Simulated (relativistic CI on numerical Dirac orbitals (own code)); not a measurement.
Md3+: what numerical and physical settings do to a radial Dirac CI calculation

Reference input:

```
atom Md  Z=101  charge=3  electrons=98
nucleus A=258  rms_radius_fm=5.8921
hamiltonian dirac-coulomb  breit=on  qed=on  c_scale=1
orbitals kli  potential=per-configuration
slater_scale 1
correlation none
mixing on
grid step=0.0125 r_max=80.9
scf mixing=0.4 start=green max_iterations=150 tolerance=2e-08 node_fill=0.05
configurations
  [Rn] 5f12
  [Rn] 5f11 7s
  [Rn] 5f11 7p
  [Xe] 4f14 5d10 5f14 6s2 6p4
  [Xe] 4f14 5d10 5f13 6s2 6p5
end
```

Computed lowest total energy -35700.14074 Ha, first excitation 3895.1 cm⁻¹, 67 SCF steps. Runs with settings changed; * marks those that are bad on purpose (the QED terms keep the true α when c is scaled):

| Changed | Outcome | Lowest level | ΔE (Ha) | First excitation (cm⁻¹) | SCF steps | Message |
| --- | --- | --- | --- | --- | --- | --- |
| grid step 0.04, SCF mixing 0.9, node fill of the KLI weights 0.5 | converged | 5f¹²6p⁶ ³H6 | 0.0514 | 3694.9 | 69 |  |
| SCF mixing 0.05, speed of light × 0.8 | converged | 5f¹¹6p⁶7s ⁵I°8 | -4000 | 3491.5 | 128 |  |
| start potential thomas-fermi, Breit term off, iteration limit 30 | converged | 5f¹²6p⁶ ³H6 | -53.2 | 3817.0 | 63 |  |
| grid step 0.02, QED terms off | converged | 5f¹²6p⁶ ³H6 | -38.1 | 3899.1 | 67 |  |
| node fill of the KLI weights 50 * | converged | 5f¹²6p⁶ ³H6 | 1.86 | 3100.3 | 75 |  |
| end of the grid at 12.13 bohr * | not converged |  |  |  | 26 | orbital 7s not found |

With so few configurations and no correlation, terms lie too far apart (by 10 to 50 % near neutrality), their order can be wrong, and levels of other configurations are missing.
